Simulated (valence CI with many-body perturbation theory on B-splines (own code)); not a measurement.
## Energy levels of Cf LXXXVI

Method: relativistic CI+MBPT: three valence electrons over a frozen Dirac-Fock core [Ne], a basis of 11 s, 11 p, 10 d, 8 f, 5 g, 2 h functions for each j, with the one-electron correlation potential Σ1 (screened to all orders), the two-electron term Σ2, the three-electron term Σ3, Breit, model QED; selected single and double excitations, second order for the rest, scaled by the run's own slope (own B-spline code, finite nucleus).

The last digits are not significant, and no measured levels were compared; by estimate large intervals hold to a few tenths of a per cent, small ones and those within an open d or f shell to about a per cent.

Levels 1 to 45 of 157, with energies above the lowest level, (3s^2 3p1/2) J=1/2. "Leading %" is the weight of the configuration and term that name the level; weights of strongly mixed levels are sums over their largest components and can fall short. In the jj column 3d3/2^4 stands for four electrons in 3d with j = 3/2. Lifetimes count E1, E2, E3, M1 and M2 decay at the calculated energies, and are blank where another channel may lead or the interval is too uncertain; long ones can be off by a factor of two.

| No. | Configuration | Term | J | E (Ry) | Leading % | Second component | Lifetime | Leading jj |
| --- | --- | --- | --- | --- | --- | --- | --- | --- |
| 1 | 3s2 3p | 2P° | 1/2 | 0.00 | 100 |  |  | 3s^2 3p1/2 (100 %) |
| 2 | 3s 3p2 | 4P | 1/2 | 19.96 | 47 | 32 % 3s 3p2 2S | 11.5 ps | 3s 3p1/2^2 (100 %) |
| 3 | 3s2 3p | 2P° | 3/2 | 107.30 | 99 |  | 34.8 ps | 3s^2 3p3/2 (99 %) |
| 4 | 3s 3p2 | 4P | 3/2 | 123.79 | 86 | 11 % 3s 3p2 2D | 3.91 ps | 3s 3p1/2 3p3/2 (98 %) |
| 5 | 3s 3p2 | 2D | 5/2 | 125.80 | 65 | 35 % 3s 3p2 4P | 28.6 ps | 3s 3p1/2 3p3/2 (99 %) |
| 6 | 3s 3p2 | 2D | 3/2 | 127.41 | 36 | 32 % 3s2 3d 2D | 180 fs | 3s 3p1/2 3p3/2 (67 %) |
| 7 | 3s 3p2 | 2P | 1/2 | 129.00 | 68 | 32 % 3s 3p2 4P | 23.8 fs | 3s 3p1/2 3p3/2 (100 %) |
| 8 | 3s2 3d | 2D | 3/2 | 132.58 | 66 | 21 % 3s 3p2 2D | 16.7 fs | 3s^2 3d3/2 (66 %) |
| 9 | 3s 3p 3d | 4F° | 3/2 | 145.69 | 64 | 13 % 3s 3p 3d 2D° | 6.25 ps | 3s 3p1/2 3d3/2 (90 %) |
| 10 | 3p3 | 2P° | 3/2 | 147.82 | 31 | 18 % 3p3 2D° | 276 fs | 3p1/2^2 3p3/2 (63 %) |
| 11 | 3s 3p 3d | 4F° | 5/2 | 147.88 | 37 | 37 % 3s 3p 3d 2F° | 16.6 ps | 3s 3p1/2 3d3/2 (100 %) |
| 12 | 3s 3p 3d | 4D° | 1/2 | 150.92 | 53 | 41 % 3s 3p 3d 2P° | 31.6 fs | 3s 3p1/2 3d3/2 (100 %) |
| 13 | 3s 3p 3d | 4D° | 3/2 | 152.34 | 23 | 21 % 3s 3p 3d 2P° | 17.2 fs | 3s 3p1/2 3d3/2 (73 %) |
| 14 | 3s2 3d | 2D | 5/2 | 152.95 | 99 |  | 769 fs | 3s^2 3d5/2 (99 %) |
| 15 | 3p2 3d | 2D | 3/2 | 169.75 | 43 | 32 % 3p2 3d 4F | 3.34 ps | 3p1/2^2 3d3/2 (99 %) |
| 16 | 3s 3p 3d | 4P° | 5/2 | 169.84 | 38 | 32 % 3s 3p 3d 4D° | 799 fs | 3s 3p1/2 3d5/2 (100 %) |
| 17 | 3s 3p 3d | 2F° | 7/2 | 171.52 | 41 | 36 % 3s 3p 3d 4F° | 925 fs | 3s 3p1/2 3d5/2 (100 %) |
| 18 | 3s 3p 3d | 2F° | 5/2 | 172.60 | 50 | 24 % 3s 3p 3d 2D° | 849 fs | 3s 3p1/2 3d5/2 (100 %) |
| 19 | 3s 3p 3d | 2P° | 3/2 | 172.90 | 39 | 31 % 3s 3p 3d 2D° | 401 fs | 3s 3p1/2 3d5/2 (98 %) |
| 20 | 3p2 3d | 2D | 5/2 | 193.51 | 37 | 18 % 3p2 3d 4D | 781 fs | 3p1/2^2 3d5/2 (99 %) |
| 21 | 3s 3p2 | 4P | 5/2 | 232.23 | 65 | 35 % 3s 3p2 2D | 99.2 fs | 3s 3p3/2^2 (100 %) |
| 22 | 3s 3p2 | 2S | 1/2 | 236.25 | 67 | 20 % 3s 3p2 4P | 32.6 fs | 3s 3p3/2^2 (99 %) |
| 23 | 3s 3p2 | 2P | 3/2 | 237.01 | 58 | 32 % 3s 3p2 2D | 16.1 fs | 3s 3p3/2^2 (99 %) |
| 24 | 3p3 | 2D° | 5/2 | 252.94 | 46 | 21 % 3s 3p 3d 4D° | 81.8 fs | 3s 3p3/2 3d3/2 (54 %) |
| 25 | 3p3 | 4S° | 3/2 | 254.04 | 39 | 32 % 3p3 2D° | 31.0 fs | 3p1/2 3p3/2^2 (71 %) |
| 26 | 3s 3p 3d | 4P° | 1/2 | 255.23 | 74 | 12 % 3p3 2P° | 39.0 fs | 3s 3p3/2 3d3/2 (88 %) |
| 27 | 3s 3p 3d | 4D° | 3/2 | 255.43 | 36 | 22 % 3s 3p 3d 4P° | 21.4 fs | 3s 3p3/2 3d3/2 (79 %) |
| 28 | 3s 3p 3d | 2F° | 7/2 | 256.01 | 47 | 42 % 3s 3p 3d 4F° | 43.6 fs | 3s 3p3/2 3d3/2 (99 %) |
| 29 | 3p3 | 2P° | 1/2 | 256.06 | 62 | 17 % 3s 3p 3d 2P° | 30.6 fs | 3p1/2 3p3/2^2 (62 %) |
| 30 | 3p3 | 2D° | 5/2 | 256.47 | 34 | 23 % 3s 3p 3d 4F° | 20.5 fs | 3s 3p3/2 3d3/2 (64 %) |
| 31 | 3s 3p 3d | 2D° | 3/2 | 259.37 | 55 | 16 % 3s 3p 3d 4P° | 14.3 fs | 3s 3p3/2 3d3/2 (91 %) |
| 32 | 3s 3p 3d | 2F° | 5/2 | 260.49 | 50 | 18 % 3p3 2D° | 12.0 fs | 3s 3p3/2 3d3/2 (81 %) |
| 33 | 3s 3p 3d | 2P° | 1/2 | 261.40 | 51 | 25 % 3p3 2P° | 11.2 fs | 3s 3p3/2 3d3/2 (74 %) |
| 34 | 3p2 3d | 2F | 5/2 | 273.91 | 44 | 33 % 3p2 3d 4F | 68.5 fs | 3p1/2 3p3/2 3d3/2 (87 %) |
| 35 | 3p2 3d | 4F | 3/2 | 274.90 | 41 | 25 % 3p2 3d 4D | 38.3 fs | 3p1/2 3p3/2 3d3/2 (97 %) |
| 36 | 3s 3p 3d | 4F° | 9/2 | 274.98 | 100 |  | 68.1 ps | 3s 3p3/2 3d5/2 (100 %) |
| 37 | 3p2 3d | 4D | 1/2 | 275.26 | 80 | 16 % 3p2 3d 2P | 31.8 fs | 3p1/2 3p3/2 3d3/2 (99 %) |
| 38 | 3p2 3d | 2G | 7/2 | 275.80 | 57 | 25 % 3p2 3d 2F | 35.7 fs | 3p1/2 3p3/2 3d3/2 (99 %) |
| 39 | 3s 3p 3d | 2D° | 5/2 | 277.29 | 44 | 39 % 3s 3p 3d 4P° | 147 fs | 3s 3p3/2 3d5/2 (99 %) |
| 40 | 3s 3d2 | 4F | 3/2 | 277.74 | 33 | 17 % 3p2 3d 2D | 22.6 fs | 3s 3d3/2^2 (50 %) |
| 41 | 3s 3p 3d | 4D° | 7/2 | 278.06 | 48 | 41 % 3s 3p 3d 2F° | 384 fs | 3s 3p3/2 3d5/2 (99 %) |
| 42 | 3p2 3d | 2D | 5/2 | 278.06 | 25 | 24 % 3p2 3d 4F | 25.1 fs | 3p1/2 3p3/2 3d3/2 (75 %) |
| 43 | 3p2 3d | 2P | 1/2 | 278.50 | 26 | 26 % 3p2 3d 4P | 32.0 fs | 3p1/2 3p3/2 3d3/2 (74 %) |
| 44 | 3s 3p 3d | 2D° | 3/2 | 278.60 | 45 | 35 % 3s 3p 3d 2P° | 186 fs | 3s 3p3/2 3d5/2 (98 %) |
| 45 | 3s 3d2 | 4F | 3/2 | 280.24 | 38 | 23 % 3p2 3d 2D | 14.6 fs | 3p1/2 3p3/2 3d3/2 (52 %) |

The ionisation energy to 3s2 1S_0 of the next ion comes out as 13659 eV (NIST: 13660 ± 220 eV (theoretical)). All 157 levels together are meant to be complete up to 501.17 Ry.

The run behind this took 63 s of wall time on one thread of Arm Neoverse V1. The host was shared with other jobs, which can slow a run.
